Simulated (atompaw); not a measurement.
**Pseudopotential generation for silicon (Si): PAW (atompaw), PBEsol, scalar-relativistic.**

| Property | Result |
| --- | --- |
| Element | Si |
| Generator | atompaw 4.2.0.5 |
| Type | PAW |
| Functional | PBEsol |
| Relativity | scalar-relativistic |
| Frozen core | [He] |
| Valence charge | 12 |
| Reference configuration | 2s2 2p6 3s2 3p2 |
| Partial waves | 2s (bound): rc 0.55 bohr; 3s (bound): rc 1.25 bohr; 2p (bound): rc 0.45 bohr; 3p (bound): rc 1.25 bohr; 3d channel at 0.15 Ry: rc 1.25 bohr; 3d channel at 0.55 Ry: rc 1.25 bohr |
| Local potential | bessel scheme, radius 1.00 bohr |
| Core correction | smooth core density matched at 0.85 bohr |
| Augmentation charge | besselshape compensation charge, radius 1.05 bohr; PAW radius 1.25 bohr; waves and projectors: custom rrkj gramschmidtortho |

All-electron outer shells of the reference configuration (PBEsol, scalar-relativistic, ld1.x):

```csv
shell,level (eV),outermost node (bohr),outermost maximum (bohr)
1s,-1782.33,–,0.07
2s,-139.13,0.15,0.45
2p,-95.42,–,0.39
3s,-10.77,0.72,1.80
3p,-4.06,0.72,2.17
```

Q: Does the generator finish with these settings?

A: Yes, a potential is produced.

Q: Estimate the cutoffs (Ry, on a coarse ladder) from which the occupation-weighted sum of valence levels, in a spherical-Bessel basis at the reference potential, stays within 10 and 1 mRy of its value at 400 Ry.

A: over 300 Ry and over 300 Ry.

Q: Does the potential have ghost states?

A: No extra level below or beside the all-electron valence levels (s, p, d, f tested).

Q: Is the overlap operator S = 1 + Σ q|β⟩⟨β| positive definite (Bessel basis up to 400 Ry)?

A: Yes: its lowest eigenvalue is 0.04 (s channel).

Q: Which valence shell sets the plane-wave cutoff?

A: 2p: its level needs over 300 Ry to come within 1 mRy, against 180 Ry for 2s.

The atompaw run behind this took 2.5 s of wall time on one thread (processor not recorded).
